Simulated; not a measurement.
Values are calculated unless marked as measured or tabulated.
Kinetic energies: the exact non-interacting value of the Kohn-Sham orbitals and orbital-free approximations, as 100 (|E| - |E exact|)/|E exact|, negative where the magnitude is too small. Species: N4+ [He] 2s1; Rn [Rn]; Rb4+ [Ar] 3d10 4s2 4p3; Pb4+ [Xe] 4f14 5d10. Level of theory: non-relativistic Kohn-Sham, r2SCAN, spin-polarised, spherical densities, point nucleus; meta-GGA in the generalised Kohn-Sham scheme (a radial shooting solver on a logarithmic mesh with Libxc functionals). Every spin shell is full or empty, so the densities are truly spherical. Functionals are evaluated on that one density, not self-consistently.

functional,N4+,Rn,Rb4+,Pb4+
exact (hartree),48.3219,21866.5,2934.14,19520.8
Thomas-Fermi,-9.85,-4.49,-5.82,-4.57
von Weizsacker,-5.79,-65.44,-53.93,-64.87
TF + vW,+84.37,+30.07,+40.26,+30.56
TF + vW/9,+0.62,-0.65,-0.70,-0.67
TF + vW/5,+8.99,+2.42,+3.40,+2.46
revAPBEK,+1.19,+0.20,+0.35,+0.19
Perdew 92,+0.64,-0.64,-0.69,-0.66
Thakkar,+0.62,-0.78,-0.47,-0.77
Pearson,-3.89,-0.79,-1.04,-0.82
LKT,+55.80,+15.51,+21.67,+15.79
PG1,+48.51,+12.08,+17.13,+12.31
DePristo-Kress,-0.02,-0.18,-0.06,-0.19

Timing: 4 timed runs behind this needed 0.08 to 0.25 s of wall time each, on one thread of Arm Neoverse V2. The hosts were shared with other jobs, which can slow a run.
